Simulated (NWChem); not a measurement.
```tsv
	SMILES	formula	geometry optimised at
A	[GeH3][Te][SeH]	GeH4TeSe	PBE0/def2-SVP
B	[OH][Sr][Cl]	SrHOCl	PBE0/def2-SVP
C	N[SiH](N)N	SiN3H7	PBE0/def2-SVP
D	C=[CH][AlH][F]	C2H4AlF	PBE-D3(BJ)/def2-SVP
```

### Question
Rank by dipole moment, lowest first, as NWChem gives it at Hartree-Fock/def2-SVPD; def2 core potentials past Kr. Flexible species stand in one conformer each, which need not be the lowest.

### Answer
C (1.05 D), A (1.43 D), D (2.37 D), B (5.31 D)
